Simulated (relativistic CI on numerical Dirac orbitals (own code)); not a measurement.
Radial parameters of Fl¹⁰⁵⁺

These numbers are calculated, not measured: Dirac-Coulomb-Breit CI, separate exchange-only KLI orbitals for each configuration, model QED, unscaled Slater integrals (own radial code, finite nucleus).

Slater integrals F^k, G^k are unscaled and averaged over j, outside the closed core 1s2; ζ comes from projecting the Hamiltonian with its Breit term on Σ l·s of the shell.

- 2s2 2p5: ζ(2p) = 6.577e+07 cm⁻¹; <r>(2p) = 0.03821, <r^2>(2p) = 0.001856 (bohr units).
- 2s2 2p4 3s: F^2(2p,2p) = 2.3012e+06, ζ(2p) = 6.6254e+07, G^1(2p,3s) = 296360 cm⁻¹; <r>(2p) = 0.03808, <r^2>(2p) = 0.001843, <r>(3s) = 0.09594, <r^2>(3s) = 0.01069 (bohr units).
- 2s2 2p4 3p: F^2(2p,2p) = 2.3005e+06, ζ(2p) = 6.6275e+07, F^2(2p,3p) = 703040, G^0(2p,3p) = 337200, G^2(2p,3p) = 323620, ζ(3p) = 1.8942e+07 cm⁻¹; <r>(2p) = 0.03809, <r^2>(2p) = 0.001844, <r>(3p) = 0.1007, <r^2>(3p) = 0.01199 (bohr units).

Averages of the first 10 configurations, taken without configuration mixing, which lowers the lowest level and can move excited configurations by several eV; other configurations of the list can lie among them:

```
Configuration  Parity  States  Average energy above the lowest level (eV)
      2s2 2p5     odd       6                                      4077.0
       2s 2p6    even       2                                     13109.1
   2s2 2p4 3s    even      30                                     27176.7
   2s2 2p4 3p     odd      90                                     29778.5
   2s2 2p4 3d    even     150                                     31587.8
       2p6 3s    even       2                                     45299.2
    2s 2p5 3s     odd      24                                     36178.1
       2p6 3p     odd       6                                     47870.3
   2s2 2p4 4s    even      30                                     37499.8
       2p6 3d    even      10                                     49685.0
```

The calculation behind this needed 1.2 s of wall time on one thread (processor not recorded).
